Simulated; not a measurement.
Al(SeMe2)Me3 (C5H15AlSe), 22 atoms. Hardware: 2 threads of AMD EPYC 7R13 on a shared host and a share (18 GiB) of an NVIDIA H100 80GB HBM3.

Correlated methods freeze 19 core orbitals; core or outer-core shells of Se are correlated, in sets that lack core-valence functions.

Task: How many basis functions does each of these runs have, and roughly what does it cost? CCSD(T)/def2-SVP, charge 0 singlet, energy, from earlier orbitals; PBE-D4/def2-TZVP, charge 1 doublet, energy, from earlier orbitals; PBE-D4/def2-SVP, charge 1 doublet, relaxation, 24 steps; PBE0-D4/def2-SVP, charge 0 singlet, energy, from earlier orbitals; PBE-D4/def2-SVP, charge 0 singlet, energy, from earlier orbitals; PBE0-D4/def2-TZVP, charge 0 singlet, energy, from earlier orbitals; B3LYP-D4/def2-TZVP, charge 1 doublet at the geometry of the charge 0 singlet, energy, from earlier orbitals; B3LYP-D4/def2-TZVP, charge 0 singlet, energy, from earlier orbitals; PBE0-D4/def2-TZVP, charge 1 doublet, energy, from earlier orbitals; HF/STO-3G, charge 0 singlet, energy; LDA (SPW92)/def2-TZVP, charge 0 singlet, energy, from earlier orbitals; PBE0-D4/def2-TZVP, charge 1 doublet at the geometry of the charge 0 singlet, energy.

Result: Other jobs shared the machine, so times can vary by a factor of up to 3.

```csv
run,functions,fitting or Cholesky vectors,wall time,peak host memory (GiB)
"PBE-D4/def2-SVP, charge 0 singlet, energy, from earlier orbitals",195,2199,14 s,0.84
"LDA (SPW92)/def2-TZVP, charge 0 singlet, energy, from earlier orbitals",330,2206,15 s,0.85
"HF/STO-3G, charge 0 singlet, energy",67,832,15 s,0.77
"B3LYP-D4/def2-TZVP, charge 1 doublet at the geometry of the charge 0 singlet, energy, from earlier orbitals",330,2228,16 s,0.95
"PBE0-D4/def2-SVP, charge 0 singlet, energy, from earlier orbitals",195,2284,16 s,0.84
"PBE0-D4/def2-TZVP, charge 1 doublet at the geometry of the charge 0 singlet, energy",330,2251,16 s,0.97
"B3LYP-D4/def2-TZVP, charge 0 singlet, energy, from earlier orbitals",330,2228,16 s,0.85
"CCSD(T)/def2-SVP, charge 0 singlet, energy, from earlier orbitals",195,1985,16 s,0.81
"PBE-D4/def2-TZVP, charge 1 doublet, energy, from earlier orbitals",330,2206,16 s,0.92
"PBE0-D4/def2-TZVP, charge 1 doublet, energy, from earlier orbitals",330,2251,18 s,0.91
"PBE0-D4/def2-TZVP, charge 0 singlet, energy, from earlier orbitals",330,2251,18 s,0.85
"PBE-D4/def2-SVP, charge 1 doublet, relaxation, 24 steps",195,2199,72 s,0.85
```
